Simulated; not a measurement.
A nudged elastic band was laid between two geometries of AlH$_{9}$O$_{2}$W (13 atoms, charge 0, multiplicity 1).

The calculation used RKS PBE-D4/def2-SVP.

| Quantity | Value |
| --- | --- |
| movable images | 7 |
| climbing image | yes |
| spring | 5.0 eV/Å² |
| optimiser | quadratic models (default) |
| start path | through a guess of the saddle point |
| force threshold | 0.05 eV/Å |
| iteration limit | 60 |
| end points | relaxed |

First end point:

```xyz
13
Properties=species:S:1:pos:R:3
W 0.413 -0.115 0.411
H -0.348 0.150 1.922
H 1.992 0.470 -0.339
H -1.025 0.770 0.368
H -0.653 -0.414 -0.866
O 0.269 -2.033 0.210
H 0.801 -2.461 0.918
H 0.204 1.013 -0.832
O 1.272 1.936 1.355
Al 2.699 0.865 1.249
H 1.984 -0.557 1.811
H 4.222 1.270 1.359
H 0.795 2.156 2.173
```

Last end point:

```xyz
13
Properties=species:S:1:pos:R:3
W 0.593 -0.366 -0.465
H 0.913 0.781 3.605
H 1.461 -0.869 -1.852
H 0.309 1.285 -0.257
H -0.974 0.221 -0.729
O -0.582 -1.804 0.036
H -0.022 -2.576 0.290
H 0.338 0.506 -1.912
O 1.873 -0.018 0.881
Al 2.475 1.178 2.025
H 3.465 0.606 3.132
H 2.178 2.715 1.745
H 0.596 1.390 3.240
```

What changes between the two ends?

Bonds broken: W1–H2, W1–Al10, W1–H11, O9–H13. Bonds formed: H2–H13. AlH9O2W becomes AlH7O2W + H2.

Give the energies along the band, and the barrier.

The run converged. The highest image is number 3 of 0 to 8, 0.70 eV above the first end and 0.62 eV above the last; the last end lies 0.07 eV above the first. The profile has 3 maxima (images 1, 3, 5) with wells between them (images 2, 4): this band takes more than one step, which may be the mechanism or a detour left from its start path. A vibrational analysis at the climbing image gives one clearly imaginary mode, 1219i cm⁻¹: a first-order saddle point. The orbitals stay closed-shell, which can raise the energy where a bond breaks towards radicals; this wasn't checked here.

```
image  path coordinate (Å)  energy (eV)  W1–H2 (Å)  W1–Al10 (Å)  W1–H11 (Å)
    0                 0.00         0.00       1.71         2.62        2.15
    1                 2.00         0.14       1.71         2.90        3.41
    2                 4.00         0.13       1.70         3.00        3.91
    3                 5.99         0.70       1.83         2.94        3.91
    4                 8.09         0.19       1.91         2.84        3.79
    5                10.18         0.44       2.27         3.37        4.37
    6                12.27         0.23       3.41         3.60        4.68
    7                14.36         0.17       3.87         3.45        4.61
    8                16.45         0.07       4.24         3.48        4.70
```

What is the geometry of the highest image?


```xyz
13
Properties=species:S:1:pos:R:3
W 0.234 0.129 0.482
H -0.905 1.012 1.608
H 2.146 -0.217 0.118
H -0.996 0.975 -0.315
H -1.384 -0.388 0.682
O 0.211 -1.679 -0.134
H 1.120 -2.014 -0.286
H 0.582 0.953 -0.957
O 1.240 1.054 1.929
Al 2.980 0.614 1.411
H 3.593 -0.507 2.373
H 3.778 1.859 0.814
H 0.026 1.258 2.014
```

The band took 30 iterations and of the order of 24 core-minutes.

Time of the run: 6.4 min on 4 threads of Arm Neoverse V1, on a shared host, peak memory 0.19 GiB.
